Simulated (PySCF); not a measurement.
PySCF job for C2H7ClO2Si, SMILES OCC[Si@H](O)Cl, r2SCAN/def2-TZVP. Coordinates come from a PBE-D3(BJ)/def2-SVP optimisation. The structure was generated by enumeration; whether it is a known compound was not checked. One conformer was computed; it need not be the lowest.

```python
import numpy as np
from pyscf import gto, scf, dft, lo
from pyscf.data import radii
from pyscf.prop.polarizability import rks as pol

mol = gto.M(
    atom='''
    O    -2.25677589    0.40765694   -0.25889411
    C    -2.07421892   -0.88992691    0.29067347
    C    -0.63658840   -1.12365551    0.76887524
    Si    0.62004292   -0.35970242   -0.40495760
    O     2.07158304   -1.13092778   -0.07857447
    Cl    0.81698848    1.68643234    0.04865385
    H    -1.94596563    1.05847274    0.39980117
    H    -2.31510801   -1.59572887   -0.53192468
    H    -2.80162501   -1.10130076    1.11227962
    H    -0.46004273   -0.65812800    1.76379045
    H    -0.41160508   -2.20525282    0.88783431
    H     0.27310714   -0.45010117   -1.85963859
    H     2.83822113   -0.81381606   -0.58739494
    ''',
    basis='def2-TZVP',
    charge=0,
    spin=0,
    max_memory=1600,
    verbose=4,
)
mf = dft.RKS(mol, xc='r2scan').density_fit(auxbasis='def2-universal-jkfit')
mf.grids.level = 4
mf.conv_tol = 1e-10
mf.max_cycle = 100
mf.kernel()
mf.analyze()

# [left out here: the lines that compute and print the populations, bond orders and multipoles]
```

Output:

```
[...]
MO #209 energy= 5.33827950147524   occ= 0
MO #210 energy= 5.41330572214033   occ= 0
MO #211 energy= 5.49233531621732   occ= 0
MO #212 energy= 5.54241168846138   occ= 0
MO #213 energy= 5.54778503851409   occ= 0
MO #214 energy= 5.81808395172138   occ= 0
MO #215 energy= 5.85351723677296   occ= 0
MO #216 energy= 6.00290050087508   occ= 0
MO #217 energy= 6.2262388710405    occ= 0
MO #218 energy= 6.23202473445568   occ= 0
MO #219 energy= 6.33003142318544   occ= 0
MO #220 energy= 6.44645244494957   occ= 0
MO #221 energy= 6.47377900629813   occ= 0
MO #222 energy= 6.51414513233708   occ= 0
MO #223 energy= 6.5609689279513    occ= 0
MO #224 energy= 6.63825107644229   occ= 0
MO #225 energy= 6.65608657616814   occ= 0
MO #226 energy= 6.77213576116257   occ= 0
MO #227 energy= 6.86104570216653   occ= 0
MO #228 energy= 6.98424668674104   occ= 0
MO #229 energy= 7.06814003919428   occ= 0
MO #230 energy= 7.14389169723424   occ= 0
MO #231 energy= 7.26148027326936   occ= 0
MO #232 energy= 10.8033095216677   occ= 0
MO #233 energy= 10.8195847692268   occ= 0
MO #234 energy= 10.9479515996173   occ= 0
MO #235 energy= 11.5555912354065   occ= 0
MO #236 energy= 22.3037124455176   occ= 0
MO #237 energy= 22.3660418814868   occ= 0
MO #238 energy= 25.061691723038    occ= 0
MO #239 energy= 43.5224720901029   occ= 0
MO #240 energy= 43.8101908331258   occ= 0
 ** Mulliken pop on meta-lowdin orthogonal AOs  **
 ** Mulliken pop  **
pop of  0 O 1s            1.99995
pop of  0 O 2s            1.65589
pop of  0 O 3s            0.00481
pop of  0 O 4s            0.00062
pop of  0 O 5s            0.00005
pop of  0 O 2px           1.88601
pop of  0 O 2py           1.28712
pop of  0 O 2pz           1.66580
pop of  0 O 3px           0.00618
pop of  0 O 3py           0.00604
pop of  0 O 3pz           0.00347
pop of  0 O 4px           0.00036
pop of  0 O 4py           0.00012
pop of  0 O 4pz           0.00043
pop of  0 O 3dxy          0.00071
pop of  0 O 3dyz          0.00319
pop of  0 O 3dz^2         0.00232
pop of  0 O 3dxz          0.00283
pop of  0 O 3dx2-y2       0.00151
pop of  0 O 4dxy          0.00004
pop of  0 O 4dyz          0.00010
pop of  0 O 4dz^2         0.00015
pop of  0 O 4dxz          0.00022
pop of  0 O 4dx2-y2       0.00012
pop of  0 O 4f-3          0.00013
pop of  0 O 4f-2          0.00009
pop of  0 O 4f-1          0.00008
pop of  0 O 4f+0          0.00007
pop of  0 O 4f+1          0.00006
pop of  0 O 4f+2          0.00025
pop of  0 O 4f+3          0.00016
pop of  1 C 1s            1.99991
pop of  1 C 2s            1.00502
pop of  1 C 3s            0.00307
pop of  1 C 4s            0.00069
pop of  1 C 5s            0.00006
pop of  1 C 2px           1.02484
pop of  1 C 2py           0.83832
pop of  1 C 2pz           1.07945
pop of  1 C 3px           0.00383
pop of  1 C 3py           0.00453
pop of  1 C 3pz           0.00411
pop of  1 C 4px           0.00037
pop of  1 C 4py           0.00046
pop of  1 C 4pz           0.00044
pop of  1 C 3dxy          0.00290
pop of  1 C 3dyz          0.00283
pop of  1 C 3dz^2         0.00124
pop of  1 C 3dxz          0.00105
pop of  1 C 3dx2-y2       0.00209
pop of  1 C 4dxy          0.00020
pop of  1 C 4dyz          0.00028
pop of  1 C 4dz^2         0.00010
pop of  1 C 4dxz          0.00040
pop of  1 C 4dx2-y2       0.00010
pop of  1 C 4f-3          0.00024
pop of  1 C 4f-2          0.00009
pop of  1 C 4f-1          0.00027
pop of  1 C 4f+0          0.00005
pop of  1 C 4f+1          0.00032
pop of  1 C 4f+2          0.00090
pop of  1 C 4f+3          0.00017
pop of  2 C 1s            1.99991
pop of  2 C 2s            1.08392
pop of  2 C 3s            0.00156
pop of  2 C 4s            0.00272
pop of  2 C 5s            0.00020
pop of  2 C 2px           1.08408
pop of  2 C 2py           1.14030
pop of  2 C 2pz           1.15640
pop of  2 C 3px           0.00222
pop of  2 C 3py           0.00186
pop of  2 C 3pz           0.00185
pop of  2 C 4px           0.00090
pop of  2 C 4py           0.00052
pop of  2 C 4pz           0.00077
pop of  2 C 3dxy          0.00103
pop of  2 C 3dyz          0.00108
pop of  2 C 3dz^2         0.00045
pop of  2 C 3dxz          0.00148
pop of  2 C 3dx2-y2       0.00094
pop of  2 C 4dxy          0.00031
pop of  2 C 4dyz          0.00026
pop of  2 C 4dz^2         0.00060
pop of  2 C 4dxz          0.00021
pop of  2 C 4dx2-y2       0.00050
pop of  2 C 4f-3          0.00042
pop of  2 C 4f-2          0.00010
pop of  2 C 4f-1          0.00063
pop of  2 C 4f+0          0.00025
pop of  2 C 4f+1          0.00018
pop of  2 C 4f+2          0.00040
pop of  2 C 4f+3          0.00033
pop of  3 Si 1s           1.99998
pop of  3 Si 2s           1.99977
pop of  3 Si 3s           0.97454
pop of  3 Si 4s           0.00571
pop of  3 Si 5s           0.00025
pop of  3 Si 2px          1.99991
pop of  3 Si 2py          1.99990
pop of  3 Si 2pz          1.99991
pop of  3 Si 3px          0.54568
pop of  3 Si 3py          0.53570
pop of  3 Si 3pz          0.80005
pop of  3 Si 4px          0.00710
pop of  3 Si 4py          0.01305
pop of  3 Si 4pz          0.01101
pop of  3 Si 5px          0.00195
pop of  3 Si 5py          0.00078
pop of  3 Si 5pz          0.00058
pop of  3 Si 6px          0.00013
pop of  3 Si 6py          0.00004
pop of  3 Si 6pz          0.00006
pop of  3 Si 3dxy         0.01228
pop of  3 Si 3dyz         0.00869
pop of  3 Si 3dz^2        0.00974
pop of  3 Si 3dxz         0.01322
pop of  3 Si 3dx2-y2      0.01119
pop of  3 Si 4dxy         0.00278
pop of  3 Si 4dyz         0.00093
pop of  3 Si 4dz^2        0.00406
pop of  3 Si 4dxz         0.00157
pop of  3 Si 4dx2-y2      0.00356
pop of  3 Si 4f-3         0.00134
pop of  3 Si 4f-2         0.00021
pop of  3 Si 4f-1         0.00052
pop of  3 Si 4f+0         0.00090
pop of  3 Si 4f+1         0.00070
pop of  3 Si 4f+2         0.00060
pop of  3 Si 4f+3         0.00115
pop of  4 O 1s            1.99995
pop of  4 O 2s            1.65673
pop of  4 O 3s            0.00277
pop of  4 O 4s            0.00105
pop of  4 O 5s            0.00008
pop of  4 O 2px           1.46904
pop of  4 O 2py           1.80079
pop of  4 O 2pz           1.78280
pop of  4 O 3px           0.00401
pop of  4 O 3py           0.00390
pop of  4 O 3pz           0.00486
pop of  4 O 4px           0.00115
pop of  4 O 4py           0.00082
pop of  4 O 4pz           0.00059
pop of  4 O 3dxy          0.00273
pop of  4 O 3dyz          0.00309
pop of  4 O 3dz^2         0.00196
pop of  4 O 3dxz          0.00236
pop of  4 O 3dx2-y2       0.00166
pop of  4 O 4dxy          0.00031
pop of  4 O 4dyz          0.00037
pop of  4 O 4dz^2         0.00022
pop of  4 O 4dxz          0.00019
pop of  4 O 4dx2-y2       0.00025
pop of  4 O 4f-3          0.00029
pop of  4 O 4f-2          0.00010
pop of  4 O 4f-1          0.00005
pop of  4 O 4f+0          0.00017
pop of  4 O 4f+1          0.00012
pop of  4 O 4f+2          0.00021
pop of  4 O 4f+3          0.00013
pop of  5 Cl 1s           1.99999
pop of  5 Cl 2s           1.99978
pop of  5 Cl 3s           1.87150
pop of  5 Cl 4s           0.00135
pop of  5 Cl 5s           0.00018
pop of  5 Cl 2px          1.99994
pop of  5 Cl 2py          1.99993
pop of  5 Cl 2pz          1.99994
pop of  5 Cl 3px          1.91952
pop of  5 Cl 3py          1.60003
pop of  5 Cl 3pz          1.91969
pop of  5 Cl 4px          0.00122
pop of  5 Cl 4py          0.00174
pop of  5 Cl 4pz          0.00161
pop of  5 Cl 5px          0.00020
pop of  5 Cl 5py          0.00064
pop of  5 Cl 5pz          0.00020
pop of  5 Cl 6px          0.00009
pop of  5 Cl 6py          0.00016
pop of  5 Cl 6pz          0.00012
pop of  5 Cl 3dxy         0.00364
pop of  5 Cl 3dyz         0.00394
pop of  5 Cl 3dz^2        0.00259
pop of  5 Cl 3dxz         0.00031
pop of  5 Cl 3dx2-y2      0.00759
pop of  5 Cl 4dxy         0.00043
pop of  5 Cl 4dyz         0.00039
pop of  5 Cl 4dz^2        0.00016
pop of  5 Cl 4dxz         0.00006
pop of  5 Cl 4dx2-y2      0.00043
pop of  5 Cl 4f-3         0.00047
pop of  5 Cl 4f-2         0.00006
pop of  5 Cl 4f-1         0.00028
pop of  5 Cl 4f+0         0.00015
pop of  5 Cl 4f+1         0.00002
pop of  5 Cl 4f+2         0.00025
pop of  5 Cl 4f+3         0.00028
pop of  6 H 1s            0.64806
pop of  6 H 2s            0.00714
pop of  6 H 3s            0.00541
pop of  6 H 2px           0.00198
pop of  6 H 2py           0.00083
pop of  6 H 2pz           0.00115
pop of  7 H 1s            0.87695
pop of  7 H 2s            0.00480
pop of  7 H 3s            0.00240
pop of  7 H 2px           0.00020
pop of  7 H 2py           0.00034
pop of  7 H 2pz           0.00052
pop of  8 H 1s            0.89716
pop of  8 H 2s            0.00453
pop of  8 H 3s            0.00233
pop of  8 H 2px           0.00055
pop of  8 H 2py           0.00024
pop of  8 H 2pz           0.00045
pop of  9 H 1s            0.86777
pop of  9 H 2s            0.00417
pop of  9 H 3s            0.00217
pop of  9 H 2px           0.00015
pop of  9 H 2py           0.00015
pop of  9 H 2pz           0.00058
pop of  10 H 1s           0.85564
pop of  10 H 2s           0.00400
pop of  10 H 3s           0.00215
pop of  10 H 2px          0.00017
pop of  10 H 2py          0.00057
pop of  10 H 2pz          0.00015
pop of  11 H 1s           1.10623
pop of  11 H 2s           0.00411
pop of  11 H 3s           0.00134
pop of  11 H 2px          0.00043
pop of  11 H 2py          0.00024
pop of  11 H 2pz          0.00435
pop of  12 H 1s           0.62935
pop of  12 H 2s           0.00729
pop of  12 H 3s           0.00550
pop of  12 H 2px          0.00083
pop of  12 H 2py          0.00147
pop of  12 H 2pz          0.00142
 [note: PySCF takes these on meta-Lowdin orbitals]
 ** Mulliken atomic charges  **
charge of    0O =     -0.52890
charge of    1C =      0.02167
charge of    2C =     -0.48637
charge of    3Si =      1.03045
charge of    4O =     -0.74274
charge of    5Cl =     -0.33886
charge of    6H =      0.33544
charge of    7H =      0.11479
charge of    8H =      0.09474
charge of    9H =      0.12500
charge of   10H =      0.13732
charge of   11H =     -0.11670
charge of   12H =      0.35415
Dipole moment(X, Y, Z, Debye):  0.47934, -1.27561,  0.56410
Mulliken charges [-0.4528  0.0303 -0.3758  0.6051 -0.5416 -0.2947  0.307   0.0947  0.0904
  0.1274  0.1234 -0.037   0.3236] spin [0. 0. 0. 0. 0. 0. 0. 0. 0. 0. 0. 0. 0.]
lowdin charges [-0.033  -0.3706 -0.3935 -0.099  -0.1361  0.1644  0.1744  0.1296  0.1147
  0.1493  0.1533 -0.0381  0.1845] spin [0. 0. 0. 0. 0. 0. 0. 0. 0. 0. 0. 0. 0.]
meta_lowdin charges [-0.5289  0.0217 -0.4864  1.0305 -0.7427 -0.3389  0.3354  0.1148  0.0947
  0.125   0.1373 -0.1167  0.3542] spin [0. 0. 0. 0. 0. 0. 0. 0. 0. 0. 0. 0. 0.]
IAO charges [-0.5496 -0.0327 -0.5974  1.1643 -0.7889 -0.3564  0.3524  0.145   0.1231
  0.1537  0.1664 -0.151   0.3712] spin [0. 0. 0. 0. 0. 0. 0. 0. 0. 0. 0. 0. 0.]
bond order O1-C2: Mayer 0.970, Wiberg (Lowdin) 1.583
bond order O1-C3: Mayer 0.019, Wiberg (Lowdin) 0.121
bond order C2-C3: Mayer 0.970, Wiberg (Lowdin) 1.282
bond order C2-Si4: Mayer 0.024, Wiberg (Lowdin) 0.166
bond order C3-Si4: Mayer 0.980, Wiberg (Lowdin) 1.109
bond order Si4-O5: Mayer 1.200, Wiberg (Lowdin) 1.667
bond order Si4-Cl6: Mayer 1.061, Wiberg (Lowdin) 1.710
bond order O1-H7: Mayer 0.884, Wiberg (Lowdin) 1.006
bond order C2-H8: Mayer 0.964, Wiberg (Lowdin) 0.875
bond order C2-H9: Mayer 0.965, Wiberg (Lowdin) 0.883
bond order C3-H10: Mayer 0.936, Wiberg (Lowdin) 0.835
bond order C3-H11: Mayer 0.932, Wiberg (Lowdin) 0.837
bond order Si4-H12: Mayer 0.926, Wiberg (Lowdin) 0.908
bond order Si4-H13: Mayer 0.034, Wiberg (Lowdin) 0.107
bond order O5-H13: Mayer 0.873, Wiberg (Lowdin) 1.013
dipole / D [ 0.4793 -1.2756  0.5641] traceless quadrupole (Buckingham) / D A [[ 1.2733  2.4972 -9.6288]
 [ 2.4972 -1.8492  2.7308]
 [-9.6288  2.7308  0.5759]]
ESP charges [-0.5613  0.0535 -0.2844  0.4725 -0.6099 -0.2238  0.3987  0.1165  0.0386
  0.1163  0.1269 -0.0593  0.4157]
Isotropic polarizability 68.7169105631
Polarizability anisotropy 11.7815903416
 [note: both in bohr^3. This anisotropy uses only the diagonal elements, so it depends on the axes; the off-diagonal ones (xy 3.38, xz -2.81, yz -0.21) make the true, rotation-invariant anisotropy larger]
```

Self-consistency was reached.

Cost: very roughly 13 core-minutes.
